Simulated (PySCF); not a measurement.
Geometries of 2 isomers of C2H3AgClN (singlet state), from PySCF, PBE0-D3(BJ)/def2-SVP geometry optimisation, gas phase, def2 core potentials past Kr. One conformer each, no zero-point energy, no frequencies.

Question: Which isomer lies lower at this level?
A.
```xyz
8
angstrom
Ag    -0.007    0.013   -2.862
N     -0.004    0.006   -0.778
C     -0.001    0.000    0.375
C      0.004   -0.008    1.822
H      0.266    0.991    2.200
H      0.741   -0.736    2.189
H     -0.992   -0.284    2.197
Cl    -0.008    0.020   -5.144
```
B.
```xyz
8
angstrom
Ag    -0.008    0.013   -2.798
C     -0.005    0.005   -0.780
N      0.002   -0.003    0.383
C      0.004   -0.009    1.791
H      0.289    0.985    2.165
H      0.724   -0.754    2.157
H     -0.999   -0.262    2.162
Cl    -0.008    0.025   -5.082
```

Answer: A. That is Ag(NCMe)Cl (`CC#[N]->[Ag][Cl]`), 11.9 kcal/mol below the other.

```
              SMILES  atoms numbered as above      E (Eh)  relative (kcal/mol)  relative (kJ/mol)  dipole (D)
    CC#[N]->[Ag][Cl]                        –  -739.42631                  0.0                0.0       11.67
C[N+]#[C-]->[Ag][Cl]                        –  -739.40727                 11.9               50.0       11.04
```

Of two timed runs behind this (PBE0-D3(BJ)/def2-SVP geometry optimisation; inputs of 8 atoms), the shorter took 13 s of wall time and the longer 19 s, on one thread (processor not recorded).
